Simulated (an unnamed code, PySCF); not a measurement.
Gas-phase reaction in SMILES: [CH-]=N → C=[N-] ([CH-]=N as the cis isomer, with both hydrogens on the same side of the C=N bond)

Wanted: isomerisation energy (electronic), in kcal/mol. Conventions: 6-31G* and kin with 6d, 5d where marked; dispersion terms only where a functional's name holds one; spin-orbit terms left out; non-relativistic; frozen cores in correlated levels. CBS(X,Y): correlation extrapolated as X^-3; Hartree-Fock from the larger set. First-principles rows: single points at B3LYP-D3(BJ) geometries (unnamed code). Sets without +, aug- or the D of def2-TZVPD hold no diffuse functions, which anions need.

```tsv
species	coefficient	E at PBE/6-31G* (unnamed code), Eh	E at M06-2X/def2-TZVPD (PySCF), Eh
[CH-]=N	-1	-93.81520	-93.96333
C=[N-]	+1	-93.84831	-93.98564
```

Coupled cluster (unnamed code) is a level with limits of its own, used here on species with T1 under 0.025 (0.045 for open shells) and stable references: CCSD(T)/CBS(aug-cc-pVTZ,aug-cc-pVQZ). Value to compare with, CCSD(T)/CBS(aug-cc-pVTZ,aug-cc-pVQZ) (unnamed code): -13.2 kcal/mol. 1 Eh = 627.5095 kcal/mol.

Task: Compute it at each level from the table, and compare with CCSD(T)/CBS(aug-cc-pVTZ,aug-cc-pVQZ) (unnamed code).

Result: 
- PBE/6-31G*: the sum of coefficient times E is -0.03311 Eh, or -20.78 kcal/mol. Result: -20.8 kcal/mol. Its difference against CCSD(T)/CBS(aug-cc-pVTZ,aug-cc-pVQZ) (unnamed code) is -7.6 kcal/mol.
- M06-2X/def2-TZVPD: the sum of coefficient times E is -0.02231 Eh, or -14.00 kcal/mol. Result: -14.0 kcal/mol. Its difference against CCSD(T)/CBS(aug-cc-pVTZ,aug-cc-pVQZ) (unnamed code) is -0.8 kcal/mol.
